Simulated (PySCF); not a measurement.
B(F)(Me)2(NH3) (C₂H₉BFN), SMILES CB(C)F.N (of its parts, which are bonded in the computed structure), neutral, multiplicity 1. Atoms are numbered in the order given.

```xyz
14

B      0.0988    -0.1444     0.0000
F      1.4789     0.1535     0.0000
C     -0.4004    -0.8215     1.3736
H     -1.4981    -0.9342     1.4381
H      0.0230    -1.8371     1.4578
H     -0.0660    -0.2676     2.2709
C     -0.4004    -0.8215    -1.3736
H      0.0230    -1.8371    -1.4578
H     -1.4981    -0.9342    -1.4381
H     -0.0660    -0.2676    -2.2709
N     -0.5543     1.4269     0.0000
H     -1.5761     1.4226     0.0000
H     -0.2303     1.9324     0.8283
H     -0.2303     1.9324    -0.8283
```
Charge 0, spin multiplicity 1.

Coordinates come from a B3LYP-D3(BJ)/def2-SVP optimisation. The structure was generated by enumeration; whether it is a known compound was not checked.

These are PySCF with PBE0/def2-TZVP values and carry that method's errors.

Symmetry labels are those of the subgroup Cs that the program uses (full group Cs).

Question: List the valence orbital energies around the gap with their symmetry. (Estimate from the structure and the level; the computed values follow.)

Answer: 
```
orbital  symmetry  energy (eV)
-------  --------  -----------
HOMO−7         A"       -11.18
HOMO−6         A'       -11.04
HOMO−5         A'       -10.25
HOMO−4         A'       -10.02
HOMO−3         A"        -9.95
HOMO−2         A"        -9.64
HOMO−1         A'        -8.56
HOMO           A"        -7.42
LUMO           A'         0.03
LUMO+1         A'         1.70
LUMO+2         A"         1.83
LUMO+3         A'         2.07
```
